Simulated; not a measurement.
```yaml
crystal:
  periodic: [false, false, false]
  atoms:
    - {symbol: O, position_ang: [-2.462317, -0.693406, -0.802897]}
    - {symbol: C, position_ang: [-1.367837, -0.418628, -0.457915]}
    - {symbol: O, position_ang: [-0.595543, -1.149574, 0.364248]}
    - {symbol: C, position_ang: [0.691166, -0.562410, 0.460770]}
    - {symbol: C, position_ang: [0.492982, 0.818513, -0.141075]}
    - {symbol: F, position_ang: [0.327772, 1.752657, 0.841568]}
    - {symbol: O, position_ang: [-0.688625, 0.696694, -0.859311]}
    - {symbol: H, position_ang: [0.990749, -0.505335, 1.506189]}
    - {symbol: H, position_ang: [1.408001, -1.158835, -0.107865]}
    - {symbol: H, position_ang: [1.286753, 1.169025, -0.800712]}
basis:
  gaussian: {orbitals: pcseg-2}
total_charge: -1
magnetization: {spin_polarized: true, initial_magnetization: 5}
hamiltonian: {xc: {name: CAM-B3LYP}}
output: {forces: true}
```

```sh
$ dft run in.yaml --threads 4 --pin off --events-out ev --progress --plain --max-ram 10444MiB
```

Shortened log:

```
Functional definition: CAM-B3LYP
1253 factors; their error is unknown
300 factors; integrals over basis functions are off by at most 9.9e-6 eV
mean field evaluation 1: about -11993.1722 eV, gradient 4.1e1 eV
mean field evaluation 2: about -11961.0575 eV, gradient 9.9e1 eV
mean field evaluation 4: about -12000.8492 eV, gradient 1.4e1 eV
mean field evaluation 8: about -12002.2405 eV, gradient 9.5e-1 eV
mean field evaluation 16: about -12002.3017 eV, gradient 1.3e-1 eV
mean field evaluation 32: about -12002.3135 eV, gradient 8.0e-5 eV
mean field -12002.31347016 eV, -441.0768845682 hartree, gradient 8.3e-6 eV, S^2 8.761223; 6 other end points of the search recorded, 0 dependent functions left out
reference -12002.31358901 eV, -441.0768889356 hartree; 30, 25 occupied and 222, 227 virtual orbitals, 1253 factors
Total energy: -12002.31358901 eV, -441.0768889356 hartree
Atom 0 at    -2.462317    -0.693406    -0.802897 Å, force   -11.422909    -2.513219    -3.574870 eV/Å
Atom 1 at    -1.367837    -0.418628    -0.457915 Å, force     8.336543     3.976023     1.342591 eV/Å
Atom 2 at    -0.595543    -1.149574     0.364248 Å, force     0.533087    -4.208305     2.885480 eV/Å
Atom 3 at     0.691166    -0.562410     0.460770 Å, force     1.482480     3.635133     0.639405 eV/Å
Atom 4 at     0.492982     0.818513    -0.141075 Å, force     1.113741    -1.388140     1.203844 eV/Å
Atom 5 at     0.327772     1.752657     0.841568 Å, force    -0.041577     0.478470     0.312076 eV/Å
Atom 6 at    -0.688625     0.696694    -0.859311 Å, force    -1.256828     1.703370    -2.086717 eV/Å
Atom 7 at     0.990749    -0.505335     1.506189 Å, force    -0.057592    -0.743407     0.303374 eV/Å
Atom 8 at     1.408001    -1.158835    -0.107865 Å, force     1.066908    -0.777058    -0.688052 eV/Å
Atom 9 at     1.286753     1.169025    -0.800712 Å, force     0.246147    -0.162865    -0.337131 eV/Å
Dipole moment:    -1.260284     0.198392     0.360524 e Å
```

Question: Something in this input is off. What?

Answer: The spin is set far too high for this molecule. The calculation finished and met its thresholds. The result belongs to that input, not to the molecule as meant.
